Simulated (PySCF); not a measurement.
Compound: C₄H₁₀Ge.
SMILES with atom numbers: `[CH3:1][GeH2:2][CH:3]1[CH2:4][CH2:5]1` (hydrogens: H6, H7, H8 on C1; H9, H10 on Ge2; H11 on C3; H12, H13 on C4; H14, H15 on C5)

Cartesian coordinates in Å at the GFN2-xTB level; atoms count from 1:
```
atom  x, y, z in Å
C1     2.4331    0.1903    0.1692
Ge2    0.7879   -0.6725    0.8211
C3    -0.7165   -0.3453   -0.3884
C4    -1.4232    0.9782   -0.3238
C5    -2.1171   -0.2554    0.1428
H6     2.2760    1.2584    0.0411
H7     2.7265   -0.2254   -0.7913
H8     3.2543    0.0480    0.8661
H9     0.4218   -0.1357    2.1798
H10    1.0141   -2.1519    0.9999
H11   -0.6172   -0.7747   -1.3789
H12   -1.7509    1.4378   -1.2448
H13   -1.1038    1.6891    0.4259
H14   -2.9220   -0.6518   -0.4588
H15   -2.2678   -0.3811    1.2058
```

A PySCF run (density fitting, gas phase, GFN2-xTB geometry) gave HOMO -7.96 eV, LUMO 0.63 eV, dipole 0.70 D.

**Question.** Which of these levels was it?
A. PBE0/def2-SVP
B. revPBE/ANO-RCC-VDZP
C. PBE0/def2-SVPD
D. PBE0/pcSseg-1

**Answer.** C. It is PBE0/def2-SVPD. All candidates on this geometry:

```tsv
level and settings	kind	basis functions	SCF cycles	E (Eh)	HOMO (eV)	LUMO (eV)	dipole (D)
revPBE/ANO-RCC-VDZP, start guess atom	GGA	133	11	-2222.0943	-6.60	-0.14	0.76
PBE0/def2-SVPD	global hybrid	198	11	-2234.5921	-7.96	0.63	0.70
PBE0/pcSseg-1	global hybrid	159	11	-2234.7164	-7.97	1.35	0.66
PBE0/def2-SVP	global hybrid	138	10	-2234.5830	-7.91	1.60	0.72
```

The nearest other candidate, by the summed differences of HOMO and LUMO, is PBE0/pcSseg-1: its HOMO differs by -0.01 eV and its LUMO by +0.72 eV. Cycle counts include a coarse-grid stage where the run had one. ANO-RCC sets were contracted for a scalar-relativistic Hamiltonian, but ran non-relativistically here.

Wall-clock times with 15 atoms in the input: PBE0/def2-SVP NMR shielding, 11 s; PBE0/pcSseg-1 NMR shielding, 14 s; TDDFT PBE0/def2-SVPD, 22 s; TDDFT revPBE/ANO-RCC-VDZP, 41 s. They ran on one thread of Arm Neoverse V2. Each time covers all that its run computed. The hosts were shared with other jobs.
